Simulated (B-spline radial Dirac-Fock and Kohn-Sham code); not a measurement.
# X-ray lines that fill the L1 vacancy in Cm⁴⁺

System: Cm⁴⁺ in the configuration [Rn] 5f6, inside a Watson sphere of charge -4 and radius 1.8 Å (a model of the Madelung potential; inside it an electron's potential energy is raised by 32.0 eV).

Input of the calculation (task.json; shells as n, l, electrons):

```json
{"items": [{
  "Z": 96,
  "q": 4,
  "cfg": [[1, 0, 2], [2, 0, 2], [2, 1, 6], [3, 0, 2], [3, 1, 6], [3, 2, 10], [4, 0, 2], [4, 1, 6], [4, 2, 10], [4, 3, 14], [5, 0, 2], [5, 1, 6], [5, 2, 10], [5, 3, 6], [6, 0, 2], [6, 1, 6]],
  "A": 247,
  "rrms": 5.8153,
  "watson": [-4, 1.8],
  "do": ["binding", "quiet", "decay"],
  "holes": ["K", "L1", "L2", "L3", "M1", "M2", "M3", "M4", "M5", "N1", "N2", "N3", "N4", "N5", "N6", "N7"]
}]}
```

Command: `python xray_run.py task.json out`

Level of theory: independent-particle rates on relativistic LDA orbitals of the hole state (multipoles up to L = 3, Coulomb Auger matrix elements, transition energies from Dirac-Fock); a radial finite-basis atomic code.

```
 line  multipole  energy (eV)  width (meV)  share (%)
L1-L3         E1       5562.1          213       6.94
L1-M2         E1      18584.8         1090       35.5
L1-M3         E1      19684.7          848       27.7
L1-M4         E2      20304.6         55.1       1.80
L1-M5         E2      20519.5         81.9       2.67
L1-N2         E1      23022.8          297       9.71
L1-N3         E1      23318.3          272       8.88
L1-N4         E2      23607.4         9.54      0.312
L1-N5         E2      23661.0         15.4      0.503
L1-O2         E1      24217.9         76.4       2.50
L1-O3         E1      24290.5         71.4       2.33
L1-O4         E2      24403.8         1.87     0.0612
L1-O5         E2      24414.8         3.06      0.100
L1-P2         E1      24505.8         14.8      0.484
L1-P3         E1      24519.5         13.3      0.435
```

The listed lines hold 100.0 % of the radiative rate. The radiative width is 3.06 eV in the length form and 3.09 eV in the velocity form; the two differ because the transition energies are not eigenvalue differences of the potential that gave the orbitals.
